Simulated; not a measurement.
Problem. These are the eigenvalues of the occupied orbitals of an atom or ion with whole-number occupations (eV). Method: scalar-relativistic Kohn-Sham, PBEsol, spin-polarised, spherical densities, finite nucleus; Fermi nuclear charge, rms radius of each element as measured or else 0.836 A^(1/3) + 0.57 fm; computed with a radial shooting solver on a logarithmic mesh with Libxc functionals.

orbital  eigenvalue
1s up     -211930.1
1s down   -211930.1
2s up     -43949.29
2s down   -43949.28
2p up     -32111.88
2p down   -32111.87
3s up     -11890.89
3s down   -11890.88
3p up     -8749.730
3p down   -8749.719
3d up     -6985.276
3d down   -6985.267
4s up     -3466.286
4s down   -3466.273
4p up     -2451.742
4p down   -2451.728
4d up     -1781.846
4d down   -1781.832
4f up     -1178.901
4f down   -1178.887
5s up     -938.6355
5s down   -938.6100
5p up     -597.3562
5p down   -597.3319
5d up     -349.7321
5d down   -349.7017
6s up     -191.0588
6s down   -190.9934
5f up     -125.7485
5f down   -125.7077
6p up      -94.3843
6p down    -94.3246
6d up      -26.4430
6d down    -26.2174
7s up      -21.7931
7s down    -21.0781
7p up       -5.6840
7p down     -4.5724

Which element is it, and in what charge state? The configuration may be excited. Open shells, if any, are filled with parallel spins first.

Solution. Z = 116, livermorium, charge 0: Lv in [Rn] 5f14 6d10 7s2 7p4. The list shows which subshells hold electrons but not how many an open one holds; the 1s level, -7788.3 hartree, gives Z - s = 124.8 by -(Z - s)^2/2, which with screening and relativity narrows Z to a few neighbours, and the depths of the outer levels then fix element, charge and occupations together.

Cost: the calculation behind this took 0.4 s on one thread (processor not recorded).
